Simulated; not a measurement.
Values are calculated unless marked as measured or tabulated.
Charge is removed step by step from the 7s down level of neutral lawrencium, starting from [Rn] 5f14 7s(up 1, down 1) 7p1. Code: a radial shooting solver on a logarithmic mesh with Libxc functionals. Model: scalar-relativistic Kohn-Sham, r2SCAN, spin-polarised, spherical densities, finite nucleus; open shells are filled with parallel spins first (spin-orbit coupling, left out, can overturn this in heavy ions); meta-GGA in the generalised Kohn-Sham scheme; Fermi nuclear charge, rms radius 5.95 fm (estimated from 0.836 A^(1/3) + 0.57 fm).

\begin{tabular}{lrrr}
removed (e) & E - E(0) (eV) & eigenvalue (eV) & E minus straight line (eV) \\ \hline
0 & 0.000 & -6.400 & 0.000 \\
0.125 & 0.836 & -6.978 & -0.251 \\
0.25 & 1.743 & -7.556 & -0.429 \\
0.375 & 2.723 & -8.133 & -0.536 \\
0.5 & 3.775 & -8.706 & -0.570 \\
0.625 & 4.898 & -9.274 & -0.533 \\
0.75 & 6.092 & -9.841 & -0.426 \\
0.875 & 7.357 & -10.411 & -0.247 \\
1 & 8.690 & -10.895 & 0.000 \\
\end{tabular}

Removing the whole electron costs 8.690 eV by Delta-SCF, against 6.400 eV from minus the eigenvalue at the starting occupation. Slater's transition state (half an electron removed) gives 8.706 eV. Integrating minus the eigenvalue over the occupation (Janak's theorem) gives 8.695 eV. In this scalar-relativistic scheme the density is built from large components alone, so the theorem holds only approximately. The mean slope of the eigenvalue, de/dn, is 4.49 eV per electron.

Cost: 9 timed runs behind this took 0.27 to 0.33 s of wall time each (median 0.29 s), on one thread (processor not recorded).
